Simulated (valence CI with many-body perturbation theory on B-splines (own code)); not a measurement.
Values are calculated unless marked as measured or tabulated.
Pa LIX: magnetic and hyperfine properties of the levels

Level of theory: relativistic CI+MBPT: five valence electrons over a frozen Dirac-Fock core [Ar] 3d10, a basis of 11 s, 11 p, 10 d, 8 f, 5 g, 2 h functions for each j, with the one-electron correlation potential Σ1, the two-electron term Σ2, the three-electron term Σ3, Breit, model QED; selected CI, second order for the rest, scaled by the run's own slope (own B-spline code, finite nucleus).

The last digits are not significant, and no measured levels were compared; by estimate large intervals hold to a few tenths of a per cent, small ones and those within an open d or f shell to about a per cent. Among the levels kept, up to 2000 cm⁻¹ of a level comes from second order outside the variational space, and about a tenth of that is noise between levels of different J, which matters for small intervals.

A/g_I is the dipole constant over the nuclear g factor μ/I (μ in nuclear magnetons, uniformly magnetised nucleus), B/Q the quadrupole constant per barn. Both hold the static response of the core; the bare values leave it out. Large factors of s and p1/2 electrons are usually good to 5 to 10 %; those of open d and f shells near neutrality can be off by tens of per cent, and small factors of p3/2, d and f electrons come from cancelling terms and can be off by a factor of two or in sign, in half-filled shells by more. B is blank for J = 1/2, where it vanishes, and for nearly pure S terms. Energies count from the lowest level.

Levels are named by their leading jj configuration (3d3/2^4 stands for four electrons in 3d with j = 3/2), which in mixed levels can hold well under half, so a name can repeat and another be missing. Letters in brackets count levels of one name in rising energy.

| Level | E (eV) | g | A/g_I (MHz) | A/g_I bare | B/Q (MHz/b) | B/Q bare |
| --- | --- | --- | --- | --- | --- | --- |
| (4s^2 4p1/2^2 4p3/2) J=3/2 | 0.00 | 1.340 | 130000 | 125000 | 273000 | 266000 |
| (4s^2 4p1/2^2 4d3/2) J=3/2 | 216.32 | 0.784 | 67600 | 68000 | 49100 | 48700 |
| (4s^2 4p1/2 4p3/2^2) J=3/2 | 282.96 | 1.458 | -188000 | -185000 | 16800 | 16400 |
| (4s^2 4p1/2^2 4d5/2) J=5/2 | 286.04 | 1.198 | 29200 | 29600 | 38000 | 37600 |
| (4s^2 4p1/2 4p3/2^2) J=5/2 | 290.10 | 1.191 | 452000 | 440000 | -321 | -283 |
| (4s^2 4p1/2 4p3/2^2) J=1/2 | 299.42 | 0.654 | 1730000 | 1690000 |  |  |
| (4s 4p1/2^2 4p3/2^2) J=5/2 | 429.01 | 1.464 | 1070000 | 1040000 | 48100 | 46900 |
| (4s 4p1/2^2 4p3/2^2) J=1/2 | 449.63 | 2.042 | 4740000 | 4610000 |  |  |
| (4s 4p1/2^2 4p3/2^2) J=3/2 | 451.59 | 1.177 | -767000 | -747000 | -33900 | -33100 |
| (4s^2 4p1/2 4p3/2 4d3/2) J=5/2 [a] | 497.82 | 0.959 | 338000 | 330000 | -28200 | -27100 |
| (4s^2 4p1/2 4p3/2 4d3/2) J=3/2 [a] | 498.94 | 0.897 | 313000 | 306000 | -165000 | -161000 |
| (4s^2 4p1/2 4p3/2 4d3/2) J=1/2 [a] | 499.00 | 0.190 | 729000 | 715000 |  |  |
| (4s^2 4p1/2 4p3/2 4d3/2) J=7/2 | 505.35 | 1.021 | 332000 | 324000 | 308000 | 301000 |
| (4s^2 4p1/2^2 4f5/2) J=5/2 | 523.49 | 0.847 | 8890 | 10300 | 4070 | 2720 |
| (4s^2 4p1/2 4p3/2 4d3/2) J=5/2 [b] | 525.20 | 1.155 | -30800 | -29800 | 288000 | 281000 |
| (4s^2 4p1/2 4p3/2 4d3/2) J=3/2 [b] | 527.98 | 1.193 | 39100 | 37600 | 23000 | 21900 |
| (4s^2 4p1/2 4p3/2 4d3/2) J=1/2 [b] | 529.10 | 1.691 | 720000 | 697000 |  |  |
| (4s^2 4p1/2^2 4f7/2) J=7/2 | 544.57 | 1.138 | 10500 | 11500 | -2560 | -4620 |
| (4s^2 4p1/2 4p3/2 4d5/2) J=7/2 [a] | 557.56 | 1.307 | -120000 | -116000 | 301000 | 294000 |
| (4s^2 4p1/2 4p3/2 4d5/2) J=9/2 | 565.78 | 1.183 | 250000 | 244000 | 305000 | 298000 |
| (4s^2 4p1/2 4p3/2 4d5/2) J=3/2 [a] | 566.57 | 1.338 | -290000 | -281000 | -109000 | -106000 |
| (4s^2 4p1/2 4p3/2 4d5/2) J=5/2 [a] | 569.21 | 1.116 | 356000 | 348000 | -201000 | -196000 |
| (4s^2 4p1/2 4p3/2 4d5/2) J=5/2 [b] | 582.78 | 1.284 | -136000 | -132000 | 8000 | 8150 |
| (4s^2 4p3/2^3) J=3/2 | 583.67 | 1.313 | 134000 | 129000 | -290000 | -282000 |
| (4s^2 4p1/2 4p3/2 4d5/2) J=7/2 [b] | 584.41 | 1.130 | 295000 | 288000 | -11600 | -10900 |
| (4s^2 4p1/2 4p3/2 4d5/2) J=3/2 [b] | 587.90 | 0.934 | 533000 | 521000 | 28900 | 28300 |
| (4s^2 4p1/2 4p3/2 4d5/2) J=1/2 | 589.86 | 1.213 | -576000 | -557000 |  |  |
| (4s 4p1/2^2 4p3/2 4d3/2) J=5/2 [a] | 642.20 | 1.255 | 809000 | 787000 | 87700 | 85300 |
| (4s 4p1/2^2 4p3/2 4d3/2) J=3/2 [a] | 643.06 | 1.267 | 453000 | 440000 | 571 | 91.1 |
| (4s 4p1/2^2 4p3/2 4d3/2) J=1/2 [a] | 643.43 | 2.349 | 2600000 | 2530000 |  |  |
| (4s 4p1/2^2 4p3/2 4d3/2) J=7/2 | 649.43 | 1.241 | 774000 | 753000 | 296000 | 289000 |
| (4s 4p1/2^2 4p3/2 4d3/2) J=3/2 [b] | 661.79 | 1.003 | 359000 | 350000 | -150000 | -146000 |
| (4s 4p1/2^2 4p3/2 4d3/2) J=5/2 [b] | 669.76 | 0.922 | -327000 | -318000 | 189000 | 185000 |
| (4s 4p1/2^2 4p3/2 4d3/2) J=1/2 [b] | 670.06 | 0.545 | 762000 | 744000 |  |  |
| (4s 4p1/2^2 4p3/2 4d5/2) J=9/2 | 700.58 | 1.342 | 602000 | 586000 | 307000 | 300000 |
| (4s 4p1/2^2 4p3/2 4d5/2) J=5/2 [a] | 713.22 | 1.373 | 941000 | 917000 | -156000 | -152000 |
| (4s 4p1/2 4p3/2^3) J=3/2 [a] | 718.57 | 1.555 | 896000 | 871000 | -238000 | -232000 |
| (4s^2 4p1/2 4d3/2^2) J=5/2 | 719.70 | 0.757 | 381000 | 373000 | 24500 | 23800 |
| (4s 4p1/2^2 4p3/2 4d5/2) J=7/2 [a] | 720.15 | 1.254 | 323000 | 315000 | 174000 | 170000 |
| (4s 4p1/2^2 4p3/2 4d5/2) J=3/2 [a] | 721.35 | 1.124 | -538000 | -522000 | -151000 | -147000 |

**Question.** Take the isotope of mass number 231, with I = 3/2, μ = 1.99 μN, leaving out the quadrupole term. What is the hyperfine structure of (4s 4p1/2^2 4p3/2^2) J=1/2?

**Answer.** From the table A = 6290000 MHz. Shifts from the centre of gravity in MHz: F = 1: -7860000, F = 2: 4720000.

Time and hardware: the run behind this took 9.3 min on one thread of Arm Neoverse N1. The host was shared with other jobs.
